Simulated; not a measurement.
All-electron atom: Cf+ in [Rn] 5f7.5 6d1.5 7s2 (fractional occupations, a model configuration). Calculated with a radial shooting solver on a logarithmic mesh with Libxc functionals: scalar-relativistic Kohn-Sham, BLYP, spin-unpolarised, spherical densities, finite nucleus; Fermi nuclear charge, rms radius 5.84 fm (estimated from 0.836 A^(1/3) + 0.57 fm).

Normalised radial functions P(r) = r R(r), r in bohr:

| r | 5p |
|---|---|
| 0.002112 | 0.0233 |
| 0.002885 | 0.0376 |
| 0.003941 | 0.0601 |
| 0.005428 | 0.0959 |
| 0.007415 | 0.1476 |
| 0.01013 | 0.2191 |
| 0.01395 | 0.3104 |
| 0.01906 | 0.3997 |
| 0.02604 | 0.4473 |
| 0.03585 | 0.3802 |
| 0.04898 | 0.1336 |
| 0.06692 | -0.2659 |
| 0.09142 | -0.5901 |
| 0.1259 | -0.4515 |
| 0.172 | 0.2440 |
| 0.235 | 0.8532 |
| 0.3236 | 0.4572 |
| 0.4421 | -0.7474 |
| 0.6039 | -1.4788 |
| 0.8317 | -1.1169 |
| 1.136 | -0.4356 |
| 1.552 | -0.0868 |
| 2.121 | -0.0078 |
| 2.92 | -0.0002 |
| 3.99 | 0.0000 |
| 5.451 | 0.0000 |
| 7.506 | 0.0000 |
| 10.25 | 0.0000 |

5p: eigenvalue -284.13 eV, 3 radial nodes at r = 0.0548, 0.157, 0.367 bohr, <r> = 0.665 bohr, 90 % of the charge inside 0.944 bohr.

Cost: the run behind this took 0.19 s (wall time) on one thread of Arm Neoverse V2. The host was shared with other jobs.
